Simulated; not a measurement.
An input meant for cis-Zr(NHMe2)2Cl4 (C₄H₁₄Cl₄N₂Zr) (charge 0, singlet).

```yaml
crystal:
  periodic: [false, false, false]
  atoms:
    - {symbol: Zr, position_ang: [-1.202364, 0.010418, -1.207260]}
    - {symbol: N, position_ang: [-0.960534, 0.295460, 1.259462]}
    - {symbol: C, position_ang: [-0.367558, -0.761572, 2.091406]}
    - {symbol: C, position_ang: [-2.204747, 0.798016, 1.880421]}
    - {symbol: H, position_ang: [-0.318389, 1.093979, 1.238165]}
    - {symbol: H, position_ang: [0.620320, -1.053713, 1.706817]}
    - {symbol: H, position_ang: [-1.011149, -1.651172, 2.067871]}
    - {symbol: H, position_ang: [-0.248452, -0.426348, 3.137581]}
    - {symbol: H, position_ang: [-2.023911, 1.104902, 2.926276]}
    - {symbol: H, position_ang: [-2.579930, 1.655279, 1.306867]}
    - {symbol: H, position_ang: [-2.966656, 0.006964, 1.862994]}
    - {symbol: Cl, position_ang: [-0.966794, -0.051445, -3.568695]}
    - {symbol: N, position_ang: [1.258667, -0.287544, -0.953971]}
    - {symbol: C, position_ang: [2.090118, 0.790273, -0.398886]}
    - {symbol: C, position_ang: [1.887636, -0.846217, -2.169726]}
    - {symbol: H, position_ang: [1.228810, -1.058223, -0.278833]}
    - {symbol: H, position_ang: [1.693181, 1.131513, 0.567794]}
    - {symbol: H, position_ang: [2.079673, 1.649467, -1.083095]}
    - {symbol: H, position_ang: [3.132894, 0.455166, -0.252565]}
    - {symbol: Xx, position_ang: [2.927130, -1.158747, -1.963826]}
    - {symbol: H, position_ang: [1.307575, -1.710514, -2.517869]}
    - {symbol: H, position_ang: [1.888882, -0.085446, -2.961935]}
    - {symbol: Cl, position_ang: [-3.568269, 0.077455, -1.018788]}
    - {symbol: Cl, position_ang: [-0.721096, 2.386963, -0.959281]}
    - {symbol: Cl, position_ang: [-0.975017, -2.364914, -0.710914]}
basis:
  gaussian: {orbitals: def2-TZVP, final_grid: {core_spheres: 5, valence_spheres: 4, degree: 11}}
hamiltonian: {xc: {name: revPBE}}
scf: {lower_state_search: light}
output: {forces: true}
```

```sh
$ dft run in.yaml --threads 6 --pin off --events-out ev --progress --plain --max-ram 7833MiB
```

(1) Predict how the program answers.

Answers

(1) The input was rejected before any iteration. An element symbol is wrong.
```
Error: YAML parse error: error: line 23 column 16: `Xx` is not an element symbol (H … Og, case-exact)
21 |     - {symbol: H, position_ang: [2.079673, 1.649467, -1.083095]}
22 |     - {symbol: H, position_ang: [3.132894, 0.455166, -0.252565]}
23 |     - {symbol: Xx, position_ang: [2.927130, -1.158747, -1.963826]}
24 |     - {symbol: H, position_ang: [1.307575, -1.710514, -2.517869]}
25 |     - {symbol: H, position_ang: [1.888882, -0.085446, -2.961935]}
```

Cost: the run behind this (25 atoms in its input) lasted 0.05 s of wall time on 6 threads of Intel Xeon at 2.5 GHz. The host was shared, so the time is rough. The program was a development build.
